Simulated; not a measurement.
Coherent X-ray form factor from a spherical all-electron density. Calculated with a radial shooting solver on a logarithmic mesh with Libxc functionals: Dirac Kohn-Sham, BLYP, spin-unpolarised, spherical densities, finite nucleus; Fermi nuclear charge, rms radius of each element as measured or else 0.836 A^(1/3) + 0.57 fm.

sin(theta)/lambda (1/angstrom),f0 (electrons)
0.05,53.950
0.1,53.801
0.15,53.553
0.2,53.210
0.25,52.773
0.3,52.246
0.4,50.939
0.5,49.329
0.6,47.465
0.8,43.183
1,38.532
1.25,32.803
1.5,27.699
2,20.314

The species is in the configuration that NIST lists as its ground one. Which atom or ion scatters so?

Answer. The mendelevium ion Md47+, [Kr] 4d10 4f8. Extrapolating in s^2 from the first two rows gives f0(0) = 54.0, near the electron count 54; among species with that count, the fall with angle is slower the higher Z, and the table is that of Z = 101; from so few rows the species is fixed only to a neighbour or two.

The calculation behind this took 0.12 s of wall time on one thread (processor not recorded).
